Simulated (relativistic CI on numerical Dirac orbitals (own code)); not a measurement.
Radial Dirac CI calculation of Cu⁺.

Command:

```sh
python run_levels.py task.json out
```

Input:

```
atom Cu  Z=29  charge=1  electrons=28
nucleus A=63  rms_radius_fm=3.8823
hamiltonian dirac-coulomb  breit=on  qed=on  c_scale=0.4
orbitals kli  potential=per-configuration
slater_scale 1
correlation none
mixing on
grid step=0.0125 r_max=74.5
scf mixing=0.4 start=green max_iterations=67 tolerance=2e-08 node_fill=0.05
configurations
  [Ar] 3d10
  [Ar] 3d9 4s
end
```

Output:

```
SCF 1: [Ar] 3d10
 iter      energy (Ha)   residual   last orbital (Ha)
    1     -1728.691537   2.05e+00     -2.83494
    2     -1741.431392   4.37e-01     -0.96198
    3     -1741.697658   1.65e-01     -0.76224
    4     -1741.741988   1.34e-01     -0.80773
    5     -1741.782932   2.27e-02     -0.74206
    6     -1741.782354   6.42e-03     -0.72442
    7     -1741.782644   3.14e-03     -0.72658
    8     -1741.782916   4.72e-04     -0.72876
    9     -1741.782874   1.85e-04     -0.72833
   10     -1741.782885   4.19e-06     -0.72846
   11     -1741.782886   5.79e-07     -0.72846
   12     -1741.782886   1.04e-08     -0.72846
SCF 2: [Ar] 3d9 4s
 iter      energy (Ha)   residual   last orbital (Ha)
    1     -1731.178570   1.94e+00     -1.27920
    2     -1741.433840   4.59e-01     -0.83379
    3     -1741.749577   1.58e-01     -0.72849
    4     -1741.813162   1.31e-01     -0.70494
    5     -1741.840152   2.61e-02     -0.68119
    6     -1741.840127   1.43e-02     -0.67753
    7     -1741.839179   2.60e-03     -0.67350
    8     -1741.839394   8.41e-05     -0.67402
    9     -1741.839411   9.35e-05     -0.67403
   10     -1741.839405   6.41e-06     -0.67400
   11     -1741.839405   1.08e-06     -0.67400
   12     -1741.839405   3.62e-08     -0.67400
   13     -1741.839405   2.08e-09     -0.67400
orbital energies (Ha): 2s -44.6141  2p1/2 -38.9150  2p3/2 -33.4770  3s -5.6855  3p1/2 -3.9541  3p3/2 -3.2609  3d3/2 -0.7867  3d5/2 -0.7285
configuration averages (Ha): Dirac-Coulomb, Breit, QED
  3d10                         -1741.782886    4.554820    1.019585
  3d9 4s                       -1741.839405    4.558151    1.020380
levels: no., configuration, term, J, E (cm-1), weight
   1 3d9 4s                 3D   3                0.0  1.00
   2 3d9 4s                 3D   2             3101.2  0.68
   3 3d9 4s                 3D   1            11326.4  1.00
   4 3d9 4s                 1D   2            14706.1  0.68
   5 3d10                   1S   0            17649.7  1.00
lowest total energy -1736.288899 Ha
end: converged
```

Against the reference input this run has: speed of light × 0.4. The reference run ends at -1652.071834 Ha with Breit and QED terms. The iteration limit was 67 against 150. With a changed speed of light or nuclear radius the levels are not those of the real ion, and the QED model is not rescaled. This setting is bad on purpose; its numbers may not be properties of the ion.

With so few configurations and no correlation, terms lie too far apart (by 10 to 50 % or more near neutrality), their order can be wrong, and levels of other configurations are missing. Terms and fine structure of an open d or f shell near neutrality can be off by tens of per cent either way.
